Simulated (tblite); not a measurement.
C5H15GeNSi.
Bonds: C1–C2 (double), C2–N3, N3–Ge4, Ge4–Si5, N3–C6, C6–C7, C6–C8. Hydrogens: H9, H10 on C1; H11 on C2; H12, H13 on Ge4; H14, H15, H16 on Si5; H17 on C6; H18, H19, H20 on C7; H21, H22, H23 on C8.

Computed with GFN2-xTB (tblite), gas phase: L-BFGS steps from a force-field or distance-geometry start until the largest atomic force falls under 0.01 eV/Å.

Geometry at step 54:
```
atom  x, y, z in Å
C1      1.0054    2.4084   -0.2698
C2     -0.0438    1.5934   -0.2797
N3     -0.1363    0.3714    0.3438
Ge4     1.2058   -0.2976    1.4286
Si5     2.9303   -1.3983    0.2494
C6     -1.2210   -0.5098   -0.0606
C7     -2.5717   -0.0380    0.4837
C8     -1.2943   -0.7043   -1.5785
H9      0.9444    3.3637   -0.7551
H10     1.9309    2.1654    0.2264
H11    -0.9266    1.8925   -0.8295
H12     0.4024   -1.2254    2.3257
H13     1.5481    0.8548    2.3336
H14     2.5170   -1.5974   -1.1456
H15     4.1749   -0.6284    0.2674
H16     3.1871   -2.6953    0.8885
H17    -1.0028   -1.4902    0.3844
H18    -3.3735   -0.6400    0.0616
H19    -2.7386    1.0016    0.2196
H20    -2.5945   -0.1234    1.5677
H21    -1.8625   -1.6055   -1.7984
H22    -0.2942   -0.8078   -1.9969
H23    -1.7912    0.1371   -2.0562
```

**Question.** What forces act on the atoms?

**Answer.** 
| atom | Fx (eV/Å) | Fy (eV/Å) | Fz (eV/Å) |
| --- | --- | --- | --- |
| C1 | -0.042 | 0.008 | 0.005 |
| C2 | 0.001 | -0.066 | -0.023 |
| N3 | -0.012 | -0.051 | -0.018 |
| Ge4 | -0.009 | -0.104 | -0.108 |
| Si5 | -0.032 | 0.051 | 0.039 |
| C6 | -0.018 | -0.021 | -0.007 |
| C7 | 0.036 | -0.012 | -0.009 |
| C8 | -0.008 | -0.009 | 0.034 |
| H9 | 0.067 | 0.044 | -0.020 |
| H10 | 0.009 | -0.036 | 0.027 |
| H11 | -0.065 | 0.010 | 0.014 |
| H12 | -0.019 | -0.005 | 0.004 |
| H13 | 0.041 | 0.081 | 0.084 |
| H14 | 0.044 | -0.033 | 0.078 |
| H15 | -0.024 | -0.009 | -0.010 |
| H16 | -0.018 | 0.059 | -0.092 |
| H17 | 0.027 | 0.021 | 0.032 |
| H18 | 0.006 | -0.001 | 0.047 |
| H19 | -0.047 | 0.049 | -0.019 |
| H20 | 0.025 | 0.012 | 0.002 |
| H21 | 0.003 | 0.013 | -0.044 |
| H22 | -0.028 | 0.001 | 0.008 |
| H23 | 0.060 | -0.003 | -0.023 |

The largest, 0.15 eV/Å, acts on Ge4; the rms over all components is 0.040 eV/Å. The forces sum to zero within rounding, as they must for an isolated molecule in no field.

**Question.** Give the force on Ge4 in Eh/bohr and in nN.

**Answer.** 0.150 eV/Å ÷ 51.422 = 0.00292 Eh/bohr, and 0.150 eV/Å × 1.602 = 0.24 nN.

**Question.** How far is this geometry from the end of the optimisation?

**Answer.** 0.068 eV above it, and 0.551 Å rms away after alignment. The bonds farthest from their final lengths, with half the difference of the two atoms' forces along the bond (positive lengthens):

| bond | now (Å) | final (Å) | force along bond (eV/Å) |
| --- | --- | --- | --- |
| Ge4–H13 | 1.505 | 1.523 | +0.13 |
| Ge4–Si5 | 2.361 | 2.352 | -0.08 |
| Si5–H14 | 1.468 | 1.463 | -0.02 |
| Si5–H16 | 1.469 | 1.465 | -0.03 |
| N3–C6 | 1.455 | 1.452 | -0.01 |
| C1=C2 | 1.329 | 1.330 | +0.01 |

The angle farthest from its final value is Si5–Ge4–H12, 113.3° against 118.1°.

What follows is the cost of the whole relaxation. Hardware: one thread, Arm Neoverse V1 (aarch64), on a shared host. Cost: 2.0 s of wall time.
